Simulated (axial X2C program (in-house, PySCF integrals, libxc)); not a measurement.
FrN: from the spin-free to the two-component result

All values were computed with an in-house all-electron X2C program for linear molecules (integrals from PySCF). Spin-free means the one-electron spin-free X2C Hamiltonian; two-component (2c) means X2C with spin–orbit coupling and atomic mean-field two-electron Coulomb and Gaunt terms, so the difference of the two also holds small scalar two-electron terms. Basis: Fr dyall-cv3z [16s18p12d6f1g], N dyall-av3z [7s7p3d2f] (cores contracted in-house); Gaussian nuclei, density fitting, unrestricted open shells. Masses: Fr 223.020 u, N 14.003 u.

Spin-free state: M_S = 1, Λ = 0 (beyond evenly filled blocks: π+α, π-α); fragments Fr + N.

```csv
level,Re (Å),ωe (cm⁻¹),De (eV),μ (D)
PBE0,2.789,258.4,1.057,-7.77
HF,2.863,249.5,-0.674,-10.06
MP2,2.803,265.6,0.618,n/a
CCSD,2.819,257.6,0.630,n/a
CCSD(T),2.821,254.3,0.691,n/a
BP86,2.821,246.4,1.399,-6.76
```

Correlated methods: 14 electrons correlated (number of frozen shells: Fr 5 s, 4 p, 3 d, 1 f; N 1 s), 296 virtual spin orbitals or spinors in MP2, 90 natural virtuals in coupled cluster.

Dipoles are positive if N is the positive end.

Two-component determinant lowest at the distance of the search:

Ω = 1 (⟨Sz⟩ = 1.00, ⟨Lz⟩ = 0.00 at HF); fragments Fr + N.

```
  level  Re (Å)  ωe (cm⁻¹)  De (eV)  μ (D)
   PBE0   2.777      261.6    1.069  -7.69
     HF   2.852      252.2   -0.662  -9.90
    MP2   2.794      268.0    0.631    n/a
   CCSD   2.809      260.4    0.641    n/a
CCSD(T)   2.811      257.0    0.703    n/a
   BP86   2.810      248.4    1.407  -6.69
```

Task: From the two tables, how do the constants change at the CCSD(T) level (2c against spin-free)?

Result: At the CCSD(T) level Re goes down by 0.010 Å and ωe increases by 2.7 cm⁻¹; De changes by 0.012 eV.

One determinant describes the state; a PBE0 search over occupations chose it and may have missed a lower one. De is counted from the lowest determinant-based energies of the atoms at the same level, without counterpoise correction. Density functionals use the spin component along the axis (collinear). Coupled cluster ran in a truncated set of natural virtual spinors; the MP2 energy of the rest was added. (T) has no such correction and the atoms are truncated less, which lowers De at CCSD(T) by a hundredth of an eV or more. PBE0 can misorder states that lie within some tenths of an eV, so this need not be the ground state of the molecule. The nearest other spin-free determinant of the search, M_S = 1, Λ = 1, lies 0.23 eV up at the distance of the search. With several unpaired electrons one determinant need not be a pure state. Open-shell Ω = 0 determinants with evenly filled partner blocks cannot be reached by this program, so the Ω shown need not be the lowest component. This is the Ω = 1 component of a π² triplet; the 0⁺ component is not one determinant and can lie lowest. Some points did not converge and are left out. The determinant is spin-polarised beyond a pure state at some levels (its spin-free form has ⟨S²⟩ too high), which makes Re and μ there less reliable.

Time and hardware: 10 timed runs behind this (inputs of 2 atoms) took 4.6 to 83 s of wall time each (median 24 s), on one thread of Arm Neoverse V1. The hosts were shared with other jobs, which can slow a run.
